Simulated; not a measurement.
# Molecular dynamics of ClH5OSi2

input.yaml

```yaml
crystal:
  periodic: [false, false, false]
  atoms:
    - { symbol: Si, position_ang: [0.238441, -0.198131, -0.544792] }
    - { symbol: Cl, position_ang: [1.266364, 0.763182, 1.83857] }
    - { symbol: H, position_ang: [1.560111, 0.376253, 0.432738] }
    - { symbol: H, position_ang: [-1.032367, 0.641036, -0.424702] }
    - { symbol: O, position_ang: [-0.269423, -1.747596, -0.179331] }
    - { symbol: Si, position_ang: [-1.658336, -2.504238, 0.453148] }
    - { symbol: H, position_ang: [-1.356925, -2.94276, 1.847377] }
    - { symbol: H, position_ang: [-2.802763, -1.540037, 0.440741] }
    - { symbol: H, position_ang: [-1.956105, -3.683007, -0.41235] }
basis:
  gaussian: { orbitals: cc-pVDZ }
hamiltonian:
  xc: r2scan
md:
  timestep: 0.5
  n_steps: 200
  ensemble: nve
  temperature: 300.0
  initial_velocities: maxwell_boltzmann
  seed: 3252
```

Command:

```bash
$ dft run input.yaml --threads 2 --pin off --max-ram 3072MiB --backend cpu --events-out ev --progress --plain --runs-dir out
```

It starts at the highest image of a converged band, a first-order saddle point between two minima.

Output, in part (one step line in 7, the closing report, with atoms numbered from 0):

```
md step     0: t =     0.00 fs  T =   300.0 K  F+E_penalty+E_count = -30403.26818569 eV  E_kin = 0.271446 eV  conserved = -30402.99673969 eV  (28 SCF iters)
md step     7: t =     3.50 fs  T =   187.7 K  F+E_penalty+E_count = -30403.16571040 eV  E_kin = 0.169794 eV  conserved = -30402.99591686 eV  (31 SCF iters)
md step    14: t =     7.00 fs  T =   200.1 K  F+E_penalty+E_count = -30403.17750950 eV  E_kin = 0.181040 eV  conserved = -30402.99646915 eV  (31 SCF iters)
md step    21: t =    10.50 fs  T =   103.1 K  F+E_penalty+E_count = -30403.08923935 eV  E_kin = 0.093317 eV  conserved = -30402.99592280 eV  (31 SCF iters)
md step    28: t =    14.00 fs  T =   154.6 K  F+E_penalty+E_count = -30403.13642527 eV  E_kin = 0.139870 eV  conserved = -30402.99655547 eV  (30 SCF iters)
md step    35: t =    17.50 fs  T =   130.3 K  F+E_penalty+E_count = -30403.11398498 eV  E_kin = 0.117942 eV  conserved = -30402.99604327 eV  (30 SCF iters)
md step    42: t =    21.00 fs  T =   180.4 K  F+E_penalty+E_count = -30403.15938613 eV  E_kin = 0.163202 eV  conserved = -30402.99618440 eV  (30 SCF iters)
md step    49: t =    24.50 fs  T =   230.3 K  F+E_penalty+E_count = -30403.20489809 eV  E_kin = 0.208414 eV  conserved = -30402.99648431 eV  (30 SCF iters)
md step    56: t =    28.00 fs  T =   195.4 K  F+E_penalty+E_count = -30403.17307187 eV  E_kin = 0.176842 eV  conserved = -30402.99622962 eV  (31 SCF iters)
md step    63: t =    31.50 fs  T =   173.4 K  F+E_penalty+E_count = -30403.15316499 eV  E_kin = 0.156861 eV  conserved = -30402.99630418 eV  (30 SCF iters)
md step    70: t =    35.00 fs  T =   115.5 K  F+E_penalty+E_count = -30403.10047917 eV  E_kin = 0.104522 eV  conserved = -30402.99595717 eV  (26 SCF iters)
md step    77: t =    38.50 fs  T =   181.6 K  F+E_penalty+E_count = -30403.16103338 eV  E_kin = 0.164306 eV  conserved = -30402.99672733 eV  (31 SCF iters)
md step    84: t =    42.00 fs  T =    75.0 K  F+E_penalty+E_count = -30403.06362369 eV  E_kin = 0.067880 eV  conserved = -30402.99574320 eV  (25 SCF iters)
md step    91: t =    45.50 fs  T =   182.9 K  F+E_penalty+E_count = -30403.16211048 eV  E_kin = 0.165527 eV  conserved = -30402.99658359 eV  (31 SCF iters)
md step    98: t =    49.00 fs  T =   166.2 K  F+E_penalty+E_count = -30403.14637250 eV  E_kin = 0.150366 eV  conserved = -30402.99600659 eV  (32 SCF iters)
md step   105: t =    52.50 fs  T =   250.2 K  F+E_penalty+E_count = -30403.22289769 eV  E_kin = 0.226369 eV  conserved = -30402.99652830 eV  (31 SCF iters)
md step   112: t =    56.00 fs  T =   259.4 K  F+E_penalty+E_count = -30403.23030067 eV  E_kin = 0.234701 eV  conserved = -30402.99559955 eV  (28 SCF iters)
md step   119: t =    59.50 fs  T =   606.0 K  F+E_penalty+E_count = -30403.54485541 eV  E_kin = 0.548296 eV  conserved = -30402.99655894 eV  (29 SCF iters)
md step   126: t =    63.00 fs  T =  1129.3 K  F+E_penalty+E_count = -30404.01721477 eV  E_kin = 1.021829 eV  conserved = -30402.99538611 eV  (26 SCF iters)
md step   133: t =    66.50 fs  T =  2063.9 K  F+E_penalty+E_count = -30404.86584402 eV  E_kin = 1.867500 eV  conserved = -30402.99834410 eV  (26 SCF iters)
md step   140: t =    70.00 fs  T =  2154.1 K  F+E_penalty+E_count = -30404.94629604 eV  E_kin = 1.949052 eV  conserved = -30402.99724414 eV  (27 SCF iters)
md step   147: t =    73.50 fs  T =  2086.6 K  F+E_penalty+E_count = -30404.88517211 eV  E_kin = 1.887999 eV  conserved = -30402.99717289 eV  (28 SCF iters)
md step   154: t =    77.00 fs  T =  2048.9 K  F+E_penalty+E_count = -30404.85147210 eV  E_kin = 1.853917 eV  conserved = -30402.99755519 eV  (29 SCF iters)
md step   161: t =    80.50 fs  T =  1682.6 K  F+E_penalty+E_count = -30404.51911360 eV  E_kin = 1.522415 eV  conserved = -30402.99669838 eV  (28 SCF iters)
md step   168: t =    84.00 fs  T =  1620.2 K  F+E_penalty+E_count = -30404.46357883 eV  E_kin = 1.465946 eV  conserved = -30402.99763245 eV  (25 SCF iters)
md step   175: t =    87.50 fs  T =  1551.0 K  F+E_penalty+E_count = -30404.40054369 eV  E_kin = 1.403336 eV  conserved = -30402.99720798 eV  (28 SCF iters)
md step   182: t =    91.00 fs  T =  1460.1 K  F+E_penalty+E_count = -30404.31796401 eV  E_kin = 1.321105 eV  conserved = -30402.99685949 eV  (26 SCF iters)
md step   189: t =    94.50 fs  T =  1776.6 K  F+E_penalty+E_count = -30404.60441065 eV  E_kin = 1.607503 eV  conserved = -30402.99690773 eV  (26 SCF iters)
md step   196: t =    98.00 fs  T =  2349.4 K  F+E_penalty+E_count = -30405.12446497 eV  E_kin = 2.125747 eV  conserved = -30402.99871815 eV  (25 SCF iters)
md step   200: t =   100.00 fs  T =  2262.5 K  F+E_penalty+E_count = -30405.04541794 eV  E_kin = 2.047184 eV  conserved = -30402.99823407 eV  (26 SCF iters)
Total energy: -30405.04542876 eV, -1117.3648102271 hartree
Atom 0 at     0.401078    -0.121025    -0.249487 Å, force     0.477295     3.001273    -1.004046 eV/Å
Atom 1 at     0.985176     0.497708     1.540823 Å, force     0.437556     0.493137     3.600625 eV/Å
Atom 2 at     1.776901     0.365646    -0.672927 Å, force    -0.485319    -1.205486    -1.492081 eV/Å
Atom 3 at    -0.597348     0.988983    -0.493678 Å, force    -0.101372    -0.622433    -0.659669 eV/Å
Atom 4 at    -0.246611    -1.592274    -0.198086 Å, force     0.259238    -1.158627    -0.672317 eV/Å
Atom 5 at    -1.515692    -2.360313     0.571268 Å, force    -1.305272     0.285028    -0.330378 eV/Å
Atom 6 at    -1.111705    -2.934179     1.824974 Å, force     0.471966    -0.337039     0.982271 eV/Å
Atom 7 at    -2.687780    -1.423760     0.806295 Å, force     0.389003    -0.091219    -0.092940 eV/Å
Atom 8 at    -1.946968    -3.432498    -0.330712 Å, force    -0.143095    -0.364634    -0.331466 eV/Å
Dipole moment:    -0.204959    -0.242313    -0.221621 e Å
```

All steps were run. The conserved energy stayed within 0.24 meV per atom of its start (net change -0.17 meV per atom), so the integration is sound. The kinetic energy rose, since the run started high on the potential surface and went downhill. A run of 0.1 ps of so small a system gives no equilibrium averages. The orbitals stay closed-shell, which can raise the energy where a bond breaks towards radicals; this wasn't checked here.

Between its relaxed ends the band would form Cl2–H3 and break Si1–Cl2, Si1–H3. These pairs go: Cl2–H3 1.49 → 2.35 Å, Si1–Cl2 2.77 → 1.98 Å, Si1–H3 1.74 → 1.52 Å. In the last frame they stand as before the step (other bonds may differ from the relaxed reactants and products). These pairs come and go: their bonding changes 6 times, last at 74 of 100 fs, so the outcome isn't settled. It ends as one piece, ClH5OSi2. Pairs count as bonded within 1.25 times the sum of covalent radii (0.12 Å more for H–H).

Last frame:

```xyz
9
Properties=species:S:1:pos:R:3
Si 0.401 -0.121 -0.249
Cl 0.985 0.498 1.541
H 1.777 0.366 -0.673
H -0.597 0.989 -0.494
O -0.247 -1.592 -0.198
Si -1.516 -2.360 0.571
H -1.112 -2.934 1.825
H -2.688 -1.424 0.806
H -1.947 -3.433 -0.331
```

The run took 12 min on 2 threads of Arm Neoverse V1, on a shared host, peak memory 0.16 GiB.
